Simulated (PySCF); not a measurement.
**A survey of ²⁹Si NMR shifts**

- σ from GIAO-PBE0/pcSseg-1
- geometry: GFN2-xTB
- program: PySCF 2.14
- fast rotation and ring inversion assumed for equivalent nuclei, in vacuum, one conformer, non-relativistic

Shieldings were converted by a linear fit to measured shifts: ²⁹Si (scatter 8.9 ppm rms, 25.8 ppm with the 6 outliers that the fit left out vs TMS, solution or neat liquid). A few per cent of atoms miss by over 2 rms, more outside the fitted compound classes.

Problem. Give the ²⁹Si shifts of `FC(F)[C@@H]1O[Si@@H](F)O[SiH2]1`, `O=CC#CC#C[SiH2]NC=O`, `FC(F)(F)SC([SiH3])[SiH3]`, `CN[SiH2]Cc1ccccn1`, `F[C@H](Cl)C#C[SiH2]Cl`, `CC#C[Si](F)(Cl)Cl`, `FC(Cl)(Cl)C#C[SiH3]`.

Solution. 
| compound | environment | δ (ppm) |
| --- | --- | --- |
| [F:1][CH:2]([F:3])[C@@H:4]1[O:5][Si@@H:6]([F:7])[O:8][SiH2:9]1 | Si9: silicon bonded to C, O, 2 H, in a 5-membered ring | -26.1 |
| [F:1][CH:2]([F:3])[C@@H:4]1[O:5][Si@@H:6]([F:7])[O:8][SiH2:9]1 | Si6: silicon bonded to F, 2 O, H, in a 5-membered ring | -41.6 |
| O=CC#CC#C[SiH2]NC=O | silicon bonded to C, N, 2 H | -64.0 |
| FC(F)(F)SC([SiH3])[SiH3] | silicon bonded to C, 3 H (×2) | -52.4 |
| CN[SiH2]Cc1ccccn1 | silicon bonded to C, N, 2 H | -27.0 |
| F[C@H](Cl)C#C[SiH2]Cl | silicon bonded to C, Cl, 2 H | -44.3 |
| CC#C[Si](F)(Cl)Cl | silicon bonded to C, 2 Cl, F | -32.4 |
| FC(Cl)(Cl)C#C[SiH3] | silicon bonded to C, 3 H | -85.7 |

Problem. Order these by ²⁹Si shift, lowest first.
A. CNC[SiH2]c1ccccn1
B. CN[Si@@H](C)c1ccccn1
C. C/C(=C(/[SiH3])CF)C1CC1
D. F[C@@H]1CCC=C[C@@H]1C[SiH3]

Solution. C (-82.5 ppm, silicon bonded to C, 3 H), D (-66.4 ppm, silicon bonded to C, 3 H), A (-45.3 ppm, silicon bonded to 2 C, 2 H), B (-31.8 ppm, silicon bonded to 2 C, N, H).

Time and hardware: 11 timed runs behind this (PBE0/pcSseg-1 NMR shielding; inputs of 10 to 22 atoms) took 18 s to 2.1 min of wall time each (median 61 s), on one thread of Arm Neoverse N1 or Arm Neoverse V1. The hosts were shared with other jobs, which can slow a run.
